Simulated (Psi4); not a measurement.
C4H9O (SMILES CCCC[O]), doublet, at a GFN2-xTB geometry. Base run: BLYP/STO-3G (Psi4 1.11).

Here is a job for Psi4.
```
memory 2 GB

molecule mol {
0 2
C     2.344493   -0.098136   -0.000733
C     0.889376   -0.487780   -0.217044
C    -0.045439    0.718397   -0.092046
C    -1.503545    0.274167   -0.253169
O    -2.008586   -0.487512    0.684477
H     2.657768    0.640522   -0.735936
H     2.484026    0.324898    0.991355
H     2.986962   -0.970203   -0.096705
H     0.584432   -1.230517    0.522492
H     0.774275   -0.934764   -1.207846
H     0.081863    1.166146    0.894993
H     0.198527    1.464322   -0.851034
H    -2.147133    1.186995   -0.351872
H    -1.661335   -0.187190   -1.263307
}

set {
  basis sto-3g
  reference uks
}

energy('blyp')
print_variables()
```

Each row names what was changed in the base input (with any setting that the change needs).

| change | E (Eh) | SCF-reference dipole (D) | SCF-reference <S^2> | core-seconds (rough) | outcome |
|---|---|---|---|---|---|
| base | -229.90757 | 1.17 | 0.752 | 6 | converged |
| functional = bhhlyp | -229.95765 | 1.25 | 0.753 | 7 | converged |
| functional = pw6b95 | -230.36306 | 1.24 | 0.752 | 10 | converged |
| functional = wb97x | -230.05112 | 1.21 | 0.752 | 8 | converged |
| functional = wb97m-v | - | - | - | - | cut at the time limit |
| functional = cam-b3lyp | -229.92938 | 1.24 | 0.752 | 10 | converged |
| functional = pbe0-dh | -229.76631 | - | 0.753 | 8 | converged |
| functional = revpbe | -230.00914 | 1.15 | 0.752 | 7 | converged |
| functional = b2plyp | -229.67631 | - | 0.753 | 8 | converged |
| functional = m11 | -229.57033 | 1.22 | 0.751 | 10 | converged |
| functional = mn15 | -228.76606 | 1.23 | 0.752 | 10 | converged |
| functional = tpssh | -230.13225 | 1.16 | 0.752 | 20 | converged |
| functional = hse06 | -229.84797 | 1.22 | 0.752 | 30 | converged |

Totals shift with the method and basis; they matter in differences.

Open shells are given as the SCF converged; they aren't shown to be the lowest states, and a large step between rows can be another state.
